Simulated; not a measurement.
Species: C7H13, charge 0, multiplicity 2. It need not be the lowest isomer of its formula. 
Geometry from a B3LYP-D3(BJ)/def2-TZVP optimisation:
```xyz
20

C     -1.2282    -0.2988     1.3113
C     -0.7012    -0.3362    -0.1268
C     -1.0420     0.9753    -0.8406
C     -1.3383    -1.5102    -0.8773
C      0.8345    -0.5484    -0.1173
C      1.6037     0.4889     0.5746
C      2.5215     1.3872     0.3434
H     -0.9930    -1.2256     1.8399
H     -0.7845     0.5274     1.8692
H     -2.3129    -0.1726     1.3197
H     -2.1233     1.1241    -0.8726
H     -0.5958     1.8295    -0.3300
H     -0.6732     0.9686    -1.8692
H     -2.4246    -1.4039    -0.9084
H     -1.1083    -2.4606    -0.3899
H     -0.9774    -1.5631    -1.9070
H      1.0469    -1.5207     0.3402
H      1.1895    -0.6121    -1.1590
H      2.9087     2.0418     1.1177
H      2.9482     1.5202    -0.6548
```
Charge 0, spin multiplicity 2.

Quantity: atomisation energy (electronic, to ground-state atoms), in kcal/mol. Cores are frozen in the correlated levels unless marked. Open shells are spin-unrestricted. Spin-orbit coupling is left out. No relativistic terms. The coupled-cluster limit lacks core correlation, which all-electron functionals hold. CBS(X,Y): correlation extrapolated as X^-3; Hartree-Fock from the larger set. [CCSD(T)-MP2]/basis is that difference in the basis named.

The UHF reference is spin-contaminated (<S^2> 0.16 over the pure value in the largest basis). 

```json
[
 {"level": "revPBE/def2-TZVPD", "program": "unnamed code", "atomisation energy (kcal/mol)": "1892.5"},
 {"level": "B3LYP-D4/def2-TZVPD", "program": "unnamed code + dftd4", "atomisation energy (kcal/mol)": "…"},
 {"level": "BHLYP-D4/def2-TZVPD", "program": "unnamed code + dftd4", "atomisation energy (kcal/mol)": "…"},
 {"level": "CAM-B3LYP-D3(BJ)/def2-TZVPD", "program": "unnamed code + dftd3", "atomisation energy (kcal/mol)": "1934.4"},
 {"level": "CAM-B3LYP-D4/def2-TZVPD", "program": "unnamed code + dftd4", "atomisation energy (kcal/mol)": "1934.8"},
 {"level": "SCS-MP2/STO-3G", "program": "unnamed code", "atomisation energy (kcal/mol)": "1989.8"},
 {"level": "RI-MP2/CBS(cc-pVTZ,cc-pVQZ)+[CCSD(T)-MP2]/cc-pVTZ", "program": "unnamed code", "atomisation energy (kcal/mol)": "…"}
]
```

Question: Complete the blanks.

Answer: 
- B3LYP-D4/def2-TZVPD, atomisation energy (kcal/mol): 1928.2
- BHLYP-D4/def2-TZVPD, atomisation energy (kcal/mol): 1884.8
- RI-MP2/CBS(cc-pVTZ,cc-pVQZ)+[CCSD(T)-MP2]/cc-pVTZ, atomisation energy (kcal/mol): 1925.0
